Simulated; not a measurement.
Reactions of `[CH3][GeH2][C]#N`.

Computed with an electronic-structure code on PBE0-D4/def2-TZVP structures; ΔE is electronic, products minus reactants. CCSD(T)/CBS adds triple-zeta CCSD(T) − MP2 to the extrapolated MP2 energy (def2 sets, frozen cores). This one scheme is used for every species, atoms too. Functionals use def2-TZVPP. No spin–orbit coupling; open shells (•) take unrestricted orbitals. Spin–orbit coupling would lower the free atoms: a little for F. Elements past krypton have def2 core potentials. For Ge, I, In, Se outer-core shells are correlated without core-valence functions, so the limit isn't a true one: a few kJ/mol of doubt a bond, and 10 to 20 or more in all where bonds break to atoms. Scalar relativity is left out up to krypton. Each species was taken in one conformer, which may not be the lowest.

```
                                                                               reaction  HF/CBS(def2) (kJ/mol)  r2SCAN-D4 (kJ/mol)  MP2/CBS(def2) (kJ/mol)  B2PLYP (kJ/mol)  CCSD(T)/CBS(def2) (kJ/mol)
    `[CH3][GeH2][C]#N` + `[CH3][In]([F])[I]` → `[CH3][GeH2][I]` + `[CH3][In]([F])[C]#N`                     55                  55                      56               54                          54
                                `[CH3][GeH2][C]#N` + `C=N` → `C=[N][GeH2][CH3]` + `C#N`                     34                  28                      25               29                          28
`[CH3][GeH2][C]#N` + `[NH2][In]([OH])[SH]` → `N#[C][GeH2][SH]` + `[CH3][In]([NH2])[OH]`                     62                  56                      54               54                          55
                       `[CH3][GeH2][C]#N` + `F[C](F)F`• → `[CH3][GeH][C]#N`• + `FC(F)F`                    -79                 -88                     -92              -94                         -96
                      `[CH3][GeH2][C]#N` + `CC[SeH]` → `[CH3][GeH2][CH3]` + `N#CC[SeH]`                     34                  22                      28               26                          29
                               `[CH3][GeH2][C]#N` + `[CH3]`• → `[CH3][GeH][C]#N`• + CH₄                    -64                 -91                     -88              -95                         -89
                   `[CH3][GeH2][C]#N` + `N#[C][AlH2]` → `[CH3][GeH2][AlH][C]#N` + `C#N`                     24                   1                       9                9                           4
                        `[CH3][GeH2][C]#N` + `c1ccncc1` → `N#Cc1cccnc1` + `[CH3][GeH3]`                     44                  28                      41               36                          41
                              `[CH3][GeH2][C]#N` + `OC=S` → `[CH3][GeH2][O]C=S` + `C#N`                    -11                  -8                      -9               -9                          -8
                                     `[CH3][GeH2][C]#N` + F• → `[CH3][GeH][C]#N`• + H–F                   -112                -215                    -232             -209                        -213
```

Largest T1 diagnostic: 0.018, for `OC=S`.

Wall times of runs on species here (2 to 12 atoms): PBE0-D4/def2-TZVPP single point (26 runs), 0.15 to 6 s each on 2 to 4 threads, plus one NVIDIA H100 GPU for one of the runs; r2SCAN-D4/def2-TZVPP single point (26 runs), 0.5 to 8 s each on 2 to 4 threads, plus one NVIDIA H100 GPU for one of the runs; PBE0-D4/def2-TZVP relaxation (26 runs), 0.76 to 89 s each on 2 to 4 threads, plus one NVIDIA H100 GPU for one of the runs; CCSD(T)/def2-TZVPP single point (26 runs), 0.25 s to 4.4 min each on 2 to 4 threads, plus one NVIDIA H100 GPU for 3 of the runs; PBE0-D4/def2-TZVP vibrational analysis (24 runs), 1.2 s to 4.8 min each on 2 to 4 threads, plus one NVIDIA H100 GPU for one of the runs. They ran on various AMD EPYC, Arm Neoverse and Intel Xeon processors (where recorded). Some hosts and some GPUs were shared, and the program was a development build.
